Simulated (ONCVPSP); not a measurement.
# polonium (Po): ONCV pseudisation with PBE, scalar-relativistic reference atom.

```json
{
 "Element": "Po",
 "Generator": "ONCVPSP 4.0.1",
 "Type": "optimised norm-conserving Vanderbilt (ONCV)",
 "Functional": "PBE",
 "Relativity": "scalar-relativistic",
 "Frozen core": "[Xe] 4f14 5d10",
 "Valence charge": "6",
 "Reference configuration": "6s2 6p4",
 "Partial waves": "6s: rc 1.60 bohr, ncon 4, nbas 9, qcut 3.6 1/bohr, 2 projectors, debl 0.6 Ha; 6p: rc 1.90 bohr, ncon 4, nbas 7, qcut 3.5 1/bohr, 2 projectors, debl 0.7 Ha",
 "Local potential": "polynomial inside 1.40 bohr (lpopt 3, dvloc0 0 Ha)",
 "Core correction": "Teter function, fcfact 4.5, rcfact 1.5"
}
```

In the s channel the program set the typed energies aside and used -0.622, 0.250 Ha.

All-electron outer shells of the reference configuration (PBE, scalar-relativistic, ld1.x):

```
shell  level (eV)  outermost node (bohr)  outermost maximum (bohr)
   5p     -106.19                   0.47                      0.83
   5d      -33.23                   0.50                      0.99
   6s      -16.91                   0.96                      1.79
   6p       -5.62                   1.11                      2.30
```

(1) Estimate the cutoffs (Ha) at which the residual kinetic energy of the hardest occupied pseudo-wave falls to 1 and 0.1 mHa per electron.

(2) Does the potential have ghost states?

(3) Which valence shell sets the plane-wave cutoff?

## Answers

(1) 15 Ha and 86 Ha.

(2) Ghosts flagged at negative energy: s at -83.9 eV; GHOST(+) flagged for p at 33.7 eV. A true bound ghost makes a file unfit for plane-wave use.

(3) 6s: 15 Ha for 1 mHa per electron, against 8 Ha for 6p.

Its largest configuration-test error is -191 meV (6s2 6p2). 2 of 4 tests not solved or not reliable.

The ONCVPSP run behind this took 4.7 s (wall time) on one thread (processor not recorded). Command: `oncvpsp.x < Po.dat > Po.out`.
